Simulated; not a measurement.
The numbers below are computed, except where a source is named.
Ag, configuration [Ar] 3d10 4s2 4p4 4d10 5s1 4f2 (not the ground configuration). Level of theory: scalar-relativistic Kohn-Sham, r2SCAN, spin-polarised, spherical densities, finite nucleus; open shells are filled with parallel spins first (spin-orbit coupling, left out, can overturn this in heavy ions); meta-GGA in the generalised Kohn-Sham scheme; Fermi nuclear charge, rms radius 4.5454 fm (a radial shooting solver on a logarithmic mesh with Libxc functionals).

Normalised radial functions P(r) = r R(r), r in bohr:

```
   r/bohr * 4s down (the largest magnitude, 1.23, reaches the edge; | marks zero)
 0.005604                             |   *
 0.006577                             |    *
  0.00778                             |    *
  0.00913                             |    *
   0.0108                             |     *
  0.01278                             |     *
  0.01499                             |     *
  0.01774                             |     *
  0.02098                             |    *
  0.02462                             |    *
  0.02912                             |  *
  0.03445                             | *
  0.04043                             *
  0.04782                          *  |
  0.05657                        *    |
  0.06639                     *       |
  0.07853                    *        |
   0.0929                   *         |
    0.109                    *        |
    0.129                       *     |
   0.1526                            *|
    0.179                             |    *
   0.2118                             |         *
   0.2485                             |             *
    0.294                             |              *
   0.3478                             |          *
   0.4081                             |   *
   0.4828                       *     |
   0.5711             *               |
   0.6702     *                       |
   0.7928  *                          |
   0.9378   *                         |
    1.101        *                    |
    1.302              *              |
     1.54                    *        |
    1.807                        *    |
    2.138                           * |
    2.529                            *|
    2.968                             *
    3.511                             *
    4.153                             *
    4.873                             *
    5.765                             *
    6.765                             *
    8.003                             *
    9.467                             *
    11.11                             *
    13.14                             *
    15.55                             *
    18.24                             *
    21.58                             *
    25.53                             *
    29.96                             *
    35.44                             *
```

4s down: eigenvalue -120.51 eV, 3 radial nodes at r = 0.0391, 0.157, 0.437 bohr, <r> = 0.907 bohr, 90 % of the charge inside 1.31 bohr.

Run time: the calculation behind this took 0.46 s on one thread (processor not recorded).
